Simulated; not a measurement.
Isolated molecules relaxed with PBE0-D4/def2-TZVP; ΔE leaves out vibrations. CBS: MP2 limit from def2 TZ/QZ plus the TZ coupled-cluster correction, frozen cores. This one scheme is used for every species. DFT in def2-TZVPP. Elements past krypton have def2 core potentials. For Ta outer-core shells are correlated without core-valence functions, which leaves a few kJ/mol of doubt a bond.

Reaction (ligand exchange at a Ta–C bond): `[CH3][Ta]([CH3])(=[O])[F]` + H–F → `[CH3][Ta](=[O])([F])[F]` + CH₄

```tsv
level	ΔE (kJ/mol)
B97M-V	-211.2
B2PLYP	-204.3
CAM-B3LYP	-211.5
CCSD/def2-TZVPP	-192.4
```

Q: What does CCSD(T)/CBS give? (Estimate.)

A: Computed: -188.0 kJ/mol. The listed levels differ from it by -23.2, -16.3, -23.5, -4.4 kJ/mol.

Largest T1 diagnostic among the species: 0.020.

From PBE to PBE0 (25 % exact exchange), in def2-TZVPP and without D4, ΔE moves by +3.8 kJ/mol. The D4 term adds +5.9 kJ/mol with B3LYP and +3.4 kJ/mol with PBE0; it sums over pairs of atoms, weighted by their polarisabilities, and B3LYP, whose exchange is more repulsive, gets the larger term. Leaving LDA and LC-ωPBE aside and taking each functional with its dispersion term where it has one, the values, not all of them listed here, spread over 19.0 kJ/mol, from B97M-V to HSE06-D4. LDA lies +7.3 kJ/mol from PBE without D4.

B3LYP here is the variant with VWN-RPA as its local correlation; programs differ in this.

CCSD(T)/CBS has its own doubt, a few kJ/mol and more with outer-core shells, so smaller differences from it don't rank the levels.

Wall-clock times of runs on species here (2 to 11 atoms): PBE0-D4/def2-TZVPP single point (4 runs), 0.15 to 3.3 s each on 2 to 4 threads; PBE0-D4/def2-TZVP vibrational analysis (4 runs), 1.2 s to 2.1 min each on 2 to 4 threads, plus one NVIDIA H100 GPU for one of the runs. They ran on AMD EPYC 7R13 or Arm Neoverse V2 (where recorded). Some hosts and some GPUs were shared, and the program was a development build.
